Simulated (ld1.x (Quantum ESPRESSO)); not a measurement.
**vanadium: excitation energies, all-electron against TM**

* Element: vanadium (V)
* Generator: ld1.x (Quantum ESPRESSO) 7.5
* Type: norm-conserving Troullier–Martins (Kleinman–Bylander form)
* Functional: LDA (PZ)
* Relativity: fully relativistic
* Frozen core: [Ar]
* Valence charge: 5
* Reference configuration: 3d3 4s2 4p0
* Partial waves: 4p (bound, empty): rc 2.45 bohr; 3d (bound): rc 1.70 bohr; 4s (bound): rc 2.65 bohr
* Local potential: the s channel
* Core correction: Bessel-smoothed model core, default radius (core density twice the valence density)

Open shells are filled in proportion to 2j + 1 (rel_dist='average').

Energies are relative to the spin-unpolarised reference configuration 3d3 4s2 4p0; without spin polarisation the order of configurations can differ from experiment. Not all tests gave a result: 4 of 7 tests not solved or not reliable. Left out of the table: 3d3 4s1 4p0 (solver errors, printed error -5.0 meV); 3d2 4s0 4p0 (solver errors, printed error -512 meV); 3d3 4s0 4p1 (solver errors, printed error -10 meV); 3d1 4s0 4p0 (solver errors, printed error -2.1 eV).

```json
{"valence configuration": "3d3 4s0 4p0", "charge": "+2", "ΔE all-electron (eV)": "22.486", "error AE − PS (meV)": "-41"}
{"valence configuration": "3d4 4s0 4p0", "charge": "+1", "ΔE all-electron (eV)": "7.379", "error AE − PS (meV)": "-335"}
{"valence configuration": "3d2 4s2 4p0", "charge": "+1", "ΔE all-electron (eV)": "11.218", "error AE − PS (meV)": "-343"}
```

Cost: the calculation behind this took 5.6 s of wall time on one thread (processor not recorded).
